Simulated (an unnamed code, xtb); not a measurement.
Molecule: MgCl$_{2}$, charge 0, multiplicity 1. SMILES: [Cl][Mg][Cl]

Atoms: Mg1, Cl2, Cl3. Bonds: Mg1-Cl2, Mg1-Cl3.

Optimised bond lengths (Å) and angles (degrees) at several levels: GFN-FF with xtb; B3LYP-D3(BJ)/def2-TZVP with the unnamed code; PBE0/def2-TZVP with the unnamed code.

```tsv
coordinate	GFN-FF	B3LYP-D3(BJ)/def2-TZVP	PBE0/def2-TZVP
Mg1-Cl2	2.317	2.176	2.170
Cl2-Mg1-Cl3	180.0	179.9	180.0
```
